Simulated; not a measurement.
Reactions of CH₇AlClNSi (`[NH2][AlH][CH]([SiH3])Cl`).

Program: an electronic-structure code. Geometries: PBE0-D4/def2-TZVP. ΔE: electronic, gas phase. CCSD(T)/CBS adds triple-zeta CCSD(T) − MP2 to the extrapolated MP2 energy (def2 sets, frozen cores). This one scheme is used for every species. DFT in def2-TZVPP. B3LYP here is the variant with VWN-RPA as its local correlation; programs differ in this. For Br, Ge, Se outer-core shells are correlated without core-valence functions, which leaves a few kJ/mol of doubt a bond. Scalar relativity is left out up to krypton. Each species was taken in one conformer, which may not be the lowest. Close contacts that the SMILES don't draw, and that count in the energies: Cl···Al 2.70 Å in `[NH2][AlH][CH2]Cl`.

| reaction | CCSD/CBS(def2) (kJ/mol) | B3LYP-D4 (kJ/mol) | ωB97M-V (kJ/mol) |
| --- | --- | --- | --- |
| `[NH2][AlH][CH]([SiH3])Cl` + `NC(O)O` → `OC(O)N[SiH3]` + `[NH2][AlH][CH2]Cl` | -36 | -37 | -36 |
| `[NH2][AlH][CH]([SiH3])Cl` + `OB(O)O` → `OB(O)O[SiH3]` + `[NH2][AlH][CH2]Cl` | -89 | -87 | -86 |
| `[NH2][AlH][CH]([SiH3])Cl` + `CO[SiH](O)O` → `CO[SiH](O)O[SiH3]` + `[NH2][AlH][CH2]Cl` | -104 | -104 | -100 |
| `[NH2][AlH][CH]([SiH3])Cl` + `[CH2]1[GeH2][Se]1` → `[SiH3][GeH]1[CH2][Se]1` + `[NH2][AlH][CH2]Cl` | -27 | -29 | -25 |
| `[NH2][AlH][CH]([SiH3])Cl` + `[OH][Ge][OH]` → `[OH][Ge][O][SiH3]` + `[NH2][AlH][CH2]Cl` | -107 | -105 | -103 |
| `[NH2][AlH][CH]([SiH3])Cl` + HBr → `[SiH3]C(Cl)Br` + `[NH2][AlH2]` | 75 | 73 | 76 |
| `[NH2][AlH][CH]([SiH3])Cl` + `CO[SiH](O)Cl` → `CO[SiH](Cl)O[SiH3]` + `[NH2][AlH][CH2]Cl` | -105 | -104 | -100 |

(1) Give the CCSD(T)/CBS values in the same order. (An estimate is asked.)

Largest T1 diagnostic: 0.015, for `[OH][Ge][OH]`.

Results:

(1) Computed: -35, -86, -100, -28, -104, 74, -101 kJ/mol.

Wall times of runs on species here (2 to 14 atoms): PBE0-D4/def2-TZVPP single point (17 runs), 0.5 to 11 s each on 2 to 4 threads, plus one NVIDIA H100 GPU for 2 of the runs; CCSD(T)/def2-TZVPP single point (17 runs), 0.89 s to 4.1 min each on 2 to 4 threads, plus one NVIDIA H100 GPU for 4 of the runs. They ran on various AMD EPYC, Arm Neoverse and Intel Xeon processors (where recorded). Some hosts and some GPUs were shared, so the times are rough. The program was a development build.
